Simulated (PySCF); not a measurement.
³³S chemical shifts

Computed data (PySCF 2.14.0 with density-fitted response routines): GFN2-xTB geometry, shielding tensors at PBE0/pcSseg-1 (GIAO). A single conformation, no relativistic terms, averaged over atoms made equivalent by symmetry, fast rotation or ring inversion, isolated molecule.

Shieldings were converted by a linear fit to measured shifts: ³³S: δ = 158.28 − 0.937σ (rms 33.3 ppm, 20 shifts vs sulfate, solution or neat liquid). Occasional misses reach two or three times the rms, and more in compound classes unlike the fitted ones.

**Question.** Give the ³³S shifts of `CSc1scc2c1OCCO2`, `C#C[P@@](=S)(CCC)C1CC1`, `Cc1cpc(C(C)(C)C)s1`, `C[C@@]1(C(F)(F)F)CS1`, `C#CC[P@](=S)(CC)C1CC1`.

**Answer.** 
| compound | environment | δ (ppm) |
| --- | --- | --- |
| [CH3:1][S:2][c:3]1[s:4][cH:5][c:6]2[c:7]1[O:8][CH2:9][CH2:10][O:11]2 | S4: aromatic ring sulfur | -202 |
| [CH3:1][S:2][c:3]1[s:4][cH:5][c:6]2[c:7]1[O:8][CH2:9][CH2:10][O:11]2 | S2: sulfide sulfur | -308 |
| C#C[P@@](=S)(CCC)C1CC1 | sulfur bonded to P | -573 |
| Cc1cpc(C(C)(C)C)s1 | aromatic ring sulfur | -7 |
| C[C@@]1(C(F)(F)F)CS1 | sulfide sulfur | -446 |
| C#CC[P@](=S)(CC)C1CC1 | sulfur bonded to P | -603 |

**Question.** Order these by ³³S shift, lowest first.
A. C#CC[P@@H](=S)C1CCCC1
B. CSCP1C=CC(C)C=C1
C. CC[P@]1(=S)C=C[C@@H](C)C=C1
D. Cc1pc(C(C)(C)C)cs1
E. C#CCP1(=C)CCSCC1

**Answer.** A (-601 ppm, sulfur bonded to P), C (-479 ppm, sulfur bonded to P), B (-374 ppm, sulfide sulfur), E (-281 ppm, sulfide sulfur), D (-14 ppm, aromatic ring sulfur).

Timing: 10 timed runs behind this (PBE0/pcSseg-1 NMR shielding; inputs of 13 to 23 atoms) took 39 s to 3.4 min of wall time each (median 1.7 min), on one thread of Arm Neoverse N1 or Arm Neoverse V2 (where recorded). Some hosts were shared with other jobs.
